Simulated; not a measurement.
Computed with an electronic-structure code on PBE0-D4/def2-TZVP structures; ΔE is electronic, products minus reactants. CBS: MP2 limit from def2 TZ/QZ plus the TZ coupled-cluster correction, frozen cores. This one scheme is used for every species. DFT in def2-TZVPP. B3LYP here is the variant with VWN-RPA as its local correlation; programs differ in this. Elements past krypton have def2 core potentials. For Sn outer-core shells are correlated without core-valence functions, which leaves a few kJ/mol of doubt a bond. One conformer a species, not always the lowest.

Reaction (formal exchange of groups at a C–B bond): `C#CBO` + `[CH3][SnH2][CH3]` → `C#[C][SnH]([CH3])[CH3]` + `BO`

```json
{"level": "B3LYP-D4", "ΔE (kJ/mol)": "33.8", "difference from CCSD(T)/CBS": "12.2"}
{"level": "ωB97X-V", "ΔE (kJ/mol)": "27.6", "difference from CCSD(T)/CBS": "6.0"}
{"level": "ωB97M-V", "ΔE (kJ/mol)": "29.3", "difference from CCSD(T)/CBS": "7.7"}
{"level": "B2PLYP", "ΔE (kJ/mol)": "29.4", "difference from CCSD(T)/CBS": "7.8"}
{"level": "PBE", "ΔE (kJ/mol)": "41.1", "difference from CCSD(T)/CBS": "19.5"}
{"level": "r2SCAN", "ΔE (kJ/mol)": "38.5", "difference from CCSD(T)/CBS": "16.9"}
{"level": "SCS-MP2/def2-TZVPP", "ΔE (kJ/mol)": "17.2", "difference from CCSD(T)/CBS": "-4.4"}
{"level": "HF/def2-QZVPP", "ΔE (kJ/mol)": "25.9", "difference from CCSD(T)/CBS": "4.3"}
{"level": "HF/CBS(def2)", "ΔE (kJ/mol)": "25.9", "difference from CCSD(T)/CBS": "4.3"}
{"level": "CCSD/CBS(def2)", "ΔE (kJ/mol)": "22.4", "difference from CCSD(T)/CBS": "0.8"}
{"level": "CCSD(T)/CBS", "ΔE (kJ/mol)": "21.6", "difference from CCSD(T)/CBS": "0"}
```

Largest T1 diagnostic among the species: 0.015.

In def2-TZVPP, CCSD(T) changes the Hartree–Fock value by −4.7 kJ/mol (the triples alone add −0.8 kJ/mol) and MP2 changes it by −8.5 kJ/mol. From PBE to PBE0 (25 % exact exchange), in def2-TZVPP and without D4, ΔE moves by −3.6 kJ/mol.

CCSD(T)/CBS has its own doubt, a few kJ/mol and more with outer-core shells, so smaller differences from it don't rank the levels.

Wall-clock times of runs on species here (5 to 13 atoms): PBE0-D4/def2-TZVPP single point (4 runs), 0.65 to 1.7 s each on 2 to 4 threads, plus one NVIDIA H100 GPU for one of the runs; B97M-V/def2-TZVPP single point (3 runs), 2.5 to 6.5 s each on 2 to 4 threads; MP2/def2-QZVPP single point (3 runs), 3.3 to 11 s each on 2 to 4 threads, plus one NVIDIA H100 GPU for one of the runs; PBE0-D4/def2-TZVP vibrational analysis (3 runs), 13 to 62 s each on 2 to 4 threads. They ran on various AMD EPYC, Arm Neoverse and Intel Xeon processors (where recorded). Some hosts and some GPUs were shared, so the times are rough. The program was a development build.
